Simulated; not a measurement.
# Two structures, one formula

The two ends of one reaction step of C$_{2}$H$_{10}$AlN, singlet (PBE0-D4/def2-TZVP).

A:

```xyz
14
angstrom
Al 0.0451 0.3858 -0.0204
C 1.6667 -0.0862 0.9622
C -0.2209 -0.0157 -1.9141
N -1.2164 1.3037 0.8295
H -0.8994 -2.2381 0.5438
H -1.3666 -1.7395 0.8515
H 2.5093 0.5433 0.6559
H 1.5510 0.0307 2.0433
H 1.9664 -1.1214 0.7703
H 0.0455 -1.0515 -2.1471
H -1.2544 0.1410 -2.2350
H 0.4139 0.6175 -2.5434
H -2.0722 1.6319 0.4123
H -1.1680 1.5985 1.7912
```

B:

Al1  (-1.223, -0.051, -0.103)
C2  (1.722, -0.712, 1.090)
C3  (-0.391, -0.153, -1.864)
N4  (-1.448, 1.527, 0.672)
H5  (0.994, -1.525, 1.066)
H6  (-1.814, -1.306, 0.671)
H7  (1.225, 0.237, 1.303)
H8  (2.444, -0.914, 1.881)
H9  (2.235, -0.651, 0.131)
H10  (0.219, -1.054, -1.970)
H11  (-1.152, -0.191, -2.651)
H12  (0.246, 0.711, -2.071)
H13  (-1.151, 2.411, 0.290)
H14  (-1.908, 1.670, 1.556)
(Å)

Basis: def2-TZVPP; cores frozen in the correlated methods. B3LYP uses VWN-RPA correlation.

(1) Which structure is lower at CCSD(T), and by how much? (An estimate is asked for; the value comes from the calculation.)

No T1 diagnostic of these runs exceeds 0.010.

## Answers

(1) Computed: B, by 30.5 kJ/mol (electronic energy, against the other). By their contacts, A is a complex of C₂H₈AlN ([CH3][Al]([CH3])[NH2]) + H₂ and B is a complex of CH₆AlN ([CH3][AlH][NH2]) + CH₄.

All methods give the same order:

```csv
method,E(B) − E(A) (kJ/mol)
SPW92,-27.1
PBE-D4,-26.4
BLYP-D4,-28.8
r2SCAN-D4,-27.2
B97M-V,-43.3
PBE0-D4,-29.6
B3LYP-D4,-31.6
r2SCAN0-D4,-29.6
BHLYP-D4,-36.4
CAM-B3LYP-D4,-33.9
wB97X-V,-32.2
wB97M-V,-28.9
B2PLYP,-31.6
PBE-QIDH,-30.0
RPA on PBE,-32.3
HF,-48.6
MP2,-26.0
CCSD,-33.5
CCSD(T),-30.5
```

Labels in which every atom is bracketed show which atoms are joined, not bond orders.

For scale, one of the runs: CCSD(T)/def2-TZVPP, 275 basis functions, launched by `dft run in.yaml --threads 4 --pin off --events-out ev --progress --plain --max-ram 9574MiB`. Hardware: 4 CPU threads of an Intel Xeon, shared host. Wall time 3.3 min; peak host memory 7.4 GiB.
